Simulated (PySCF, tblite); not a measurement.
Isomers of C6H10Cl2OSi, one GFN2-xTB conformer each. Single-point energies are computed at PBE0/pcSseg-1 (PySCF, gas phase, no added dispersion term), electronic only.

```csv
SMILES,GFN2-xTB relative energy (kJ/mol)
O=C(/C=C\C(Cl)Cl)CC[SiH3],53.3
CC(=O)[C@@H]1C[C@]1([SiH3])C(Cl)Cl,0.0
```

Conformers: `[O:1]=[C:2](/[CH:3]=[CH:4]\[CH:5]([Cl:6])[Cl:7])[CH2:8][CH2:9][SiH3:10]` with O1–C2–C3–C4 -18°, C3–C4–C5–Cl6 121°, O1–C2–C8–C9 20°, C2–C8–C9–Si10 -46°; `[CH3:1][C:2](=[O:3])[C@@H:4]1[CH2:5][C@:6]1([SiH3:7])[CH:8]([Cl:9])[Cl:10]` with C1–C2–C4–C5 -163°, C5–C6–C8–Cl9 -141°.

**Question.** What does PBE0/pcSseg-1 give for the same structures?

**Answer.** 
```json
{"SMILES": "CC(=O)[C@@H]1C[C@]1([SiH3])C(Cl)Cl", "PBE0/pcSseg-1 E (Eh)": "-1518.87203", "PBE0/pcSseg-1 (kJ/mol)": "0.0", "GFN2-xTB (kJ/mol)": "0.0", "point group": "C1"}
{"SMILES": "O=C(/C=C\\C(Cl)Cl)CC[SiH3]", "PBE0/pcSseg-1 E (Eh)": "-1518.86839", "PBE0/pcSseg-1 (kJ/mol)": "9.6", "GFN2-xTB (kJ/mol)": "53.3", "point group": "C1"}
```

Both levels put the same isomer lowest. As drawn, the lower has a three-membered ring, which the higher lacks; the higher has a C=C bond outside aromatic rings, which the lower lacks. Neighbours about 10 kJ/mol apart or less (CC(=O)[C@@H]1C[C@]1([SiH3])C(Cl)Cl and O=C(/C=C\C(Cl)Cl)CC[SiH3]) can change places with a better method, another conformer or zero-point energy.

**Question.** Which frontier levels, dipoles and rotational constants go with these structures?

**Answer.** 
```tsv
SMILES	HOMO (eV, PBE0/pcSseg-1)	LUMO (eV)	dipole (D)	A, B, C (MHz)
CC(=O)[C@@H]1C[C@]1([SiH3])C(Cl)Cl	-7.57	-0.93	3.39	1130, 670.9, 574.7
O=C(/C=C\C(Cl)Cl)CC[SiH3]	-7.88	-2.53	3.98	1502, 351.6, 338.0
```

**Question.** What happens when harmonic zero-point energies from GFN2-xTB frequencies are added?

**Answer.** 
| SMILES | ZPE (kJ/mol) | electronic (kJ/mol) | with ZPE (kJ/mol) |
| --- | --- | --- | --- |
| CC(=O)[C@@H]1C[C@]1([SiH3])C(Cl)Cl | 366.9 | 0.0 | 0.0 |
| O=C(/C=C\C(Cl)Cl)CC[SiH3] | 366.1 | 9.6 | 8.8 |

The zero-point energies span 0.8 kJ/mol. The order is unchanged.

Wall-clock times with 20 atoms in the input: PBE0/pcSseg-1 NMR shielding in PySCF (2 runs), 1.9 to 2.4 min each. They ran on one thread of Arm Neoverse N1 or Intel Xeon at 2.5 GHz. Each time covers all that its run computed. The hosts were shared, so the times are rough.
